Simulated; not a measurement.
All-electron atom: Pb4+ in [Xe] 4f14 5d10. Calculated with a radial shooting solver on a logarithmic mesh with Libxc functionals: scalar-relativistic Kohn-Sham, OLYP, spin-unpolarised, spherical densities, finite nucleus; Fermi nuclear charge, rms radius 5.5012 fm.

Radial electron density D(r) = 4 pi r^2 rho(r):

r (bohr),D(r) (e/bohr)
0.001749,26.80
0.002036,32.61
0.002371,39.36
0.002738,46.64
0.003187,55.23
0.00371,64.60
0.004319,74.50
0.004988,84.01
0.005807,93.68
0.006761,102.3
0.007871,109.1
0.00909,113.2
0.01058,114.7
0.01232,113.3
0.01434,109.5
0.01656,105.2
0.01928,101.9
0.02245,102.3
0.02613,108.2
0.03018,119.0
0.03513,133.8
0.0409,147.7
0.04761,155.2
0.05499,153.2
0.06402,142.3
0.07452,128.9
0.08676,121.8
0.1002,125.8
0.1166,137.8
0.1358,145.8
0.1581,138.4
0.1826,117.2
0.2125,92.92
0.2474,82.25
0.288,87.94
0.3327,96.72
0.3873,94.73
0.4508,77.69
0.5249,54.85
0.6061,38.10
0.7057,29.29
0.8215,26.07
0.9564,23.32
1.104,19.08
1.286,13.50
1.497,8.274
1.743,4.370
2.012,2.069
2.343,0.8052
2.727,0.2622
3.175,0.06751
3.667,0.01390
4.269,0.001801
4.97,0.0001519

D(r) has 4 maxima, at r = 0.0106, 0.0496, 0.138, 0.352 bohr, and minima at 0.0206, 0.0882, 0.251 bohr, inside which lie 1.87, 10.96, 30.14 electrons.

Run time: the run behind this took 0.16 s on one thread (processor not recorded).
